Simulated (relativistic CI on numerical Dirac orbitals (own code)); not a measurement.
Method of calculation: Dirac-Coulomb-Breit CI, KLI orbitals optimised for each configuration, QED by a radiative potential, unscaled Slater integrals (own radial code, finite nucleus).

The strongest absorption lines from the ground level of an ion, among the configurations computed and to levels below about 611 eV (vacuum wavelength in nm, gf): 2.8124 (1), 2.8198 (4.7), 2.8472 (1.6), 2.8534 (1.7), 3.0542 (0.78), 3.3224 (0.31), 3.3292 (0.43), 3.3810 (0.4).

Q: Which ion is it?
A. Fm LX
B. Fm LXIV
C. Fm LXII
D. Db LXVII

A: C. Fm LXII has 39 electrons and the ground level 4s2 4p6 4d3 2D_3/2; the strongest line goes to 4s2 4p6 4d2 4f 4G°_5/2. The pattern of lines fixes the number of electrons, and along that sequence the line energies rise steadily with the charge (about as its square where n changes within one kind of shell, about linearly where n is kept but much faster in heavy ions where fine structure, which grows about as Z⁴, sets the gap, and irregularly where shells cross), which fixes Z. Configurations outside the model, such as inner-shell arrays, can give stronger lines. At this charge energies of transitions that change n are usually good to better than 1 %, and those within a shell (Δn = 0) to a few per cent.

LS names give the leading component of a level, which can be under half, so a name can repeat, a term be missing and a line seem to break the LS rules.

Run time: the run behind this took 2.5 s of wall time on one thread of Arm Neoverse N1. The host was shared, so the time is rough.
